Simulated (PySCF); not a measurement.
Predicted microwave data (PBE0-D3(BJ)/def2-SVP geometry optimisation, gas phase (PySCF 2.14.0)) for one isomer of C5H11NO:

| Quantity | Value |
| --- | --- |
| Rotational constants | A = 6767, B = 1070, C = 1062 MHz |
| Dipole components | \|μa\| = 2.70 D, \|μb\| = 2.17 D, \|μc\| = 1.51 D |
| Inertial defect | -71.08 u·Å² |
| κ | -1.00 |

**Question.** Which structure is it? (One computed conformer of each.)
A. `[CH3:1][NH:2][C:3](=[O:4])[CH:5]([CH3:6])[CH3:7]` with C1–N2–C3–O4 0°, N2–C3–C5–C6 116° (n,2-dimethylpropanamide)
B. `[CH3:1][CH2:2][CH2:3][NH:4][C:5]([CH3:6])=[O:7]` with C1–C2–C3–N4 61°, C2–C3–N4–C5 -111°, C3–N4–C5–C6 178°
C. `[CH3:1][C:2](=[O:3])[NH:4][CH:5]([CH3:6])[CH3:7]` with C1–C2–N4–C5 179°, C2–N4–C5–C6 124°
D. `[CH3:1][CH2:2][CH2:3][CH2:4][C:5]([NH2:6])=[O:7]` with C1–C2–C3–C4 180°, C2–C3–C4–C5 179°, C3–C4–C5–N6 177°, C4–C5–N6–H 0° and 179°
E. `[CH3:1][CH2:2][CH2:3][CH2:4][NH:5][CH:6]=[O:7]` with C1–C2–C3–C4 179°, C2–C3–C4–N5 62°, C3–C4–N5–C6 104°, C4–N5–C6–O7 1°
F. `[CH3:1][C:2]([CH3:3])([CH3:4])[NH:5][CH:6]=[O:7]` with C2–N5–C6–O7 0°

**Answer.** E. It is CCCCNC=O, a near-prolate asymmetric top, point group C1. The candidates at the same level (rigid rotor, commonest isotopes):

```tsv
SMILES	A (MHz)	B (MHz)	C (MHz)	μa (D)	μb (D)	μc (D)	Δ (u·Å²)	point group	rotor
CNC(=O)C(C)C	4735	1578	1544	0.63	1.29	3.19	-99.72	near Cs	–
CC(=O)NC(C)C	4655	1481	1440	1.31	1.94	2.71	-98.73	near Cs	–
CC(C)(C)NC=O	4109	1933	1849	2.71	2.49	0.00	-111.04	–	near-prolate asymmetric top
CCCNC(C)=O	4639	1491	1442	0.85	2.37	2.56	-97.53	C1	near-prolate asymmetric top
CCCCC(N)=O	7824	1061	956.2	0.77	3.54	0.02	-12.57	near Cs	near-prolate asymmetric top
CCCCNC=O	6767	1070	1062	2.70	2.17	1.51	-71.08	C1	near-prolate asymmetric top
```

`CNC(=O)C(C)C` has B 48 % too high; `CCCCC(N)=O` has A 16 % too high; `CC(C)(C)NC=O` has B 81 % too high; `CCCNC(C)=O` has B 39 % too high; `CC(=O)NC(C)C` has B 38 % too high. No structure here is proved a minimum.

Cost: 6 timed runs behind this (PBE0-D3(BJ)/def2-SVP geometry optimisation; inputs of 18 atoms) took 40 s to 2.5 min of wall time each (median 52 s), on one thread of Arm Neoverse V1 (where recorded). Some hosts were shared with other jobs.
